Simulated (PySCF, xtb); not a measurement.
methyl(prop-1-en-2-yl)silane (C₄H₁₀Si), SMILES CC([SiH2]C)=C.

GFN2-xTB (xtb) at its own geometry gives an orbital gap of 4.65 eV and a dipole moment of 0.67 D.

Coordinates come from a PBE-D3(BJ)/def2-SVP optimisation. The values are those of a single conformer.

Task: What does PBE0/def2-TZVP in PySCF give? (Estimate from the structure and the level; the computed values follow.)

Result: gap 7.19 eV (levels -7.40 and -0.21 eV), dipole 0.87 D.
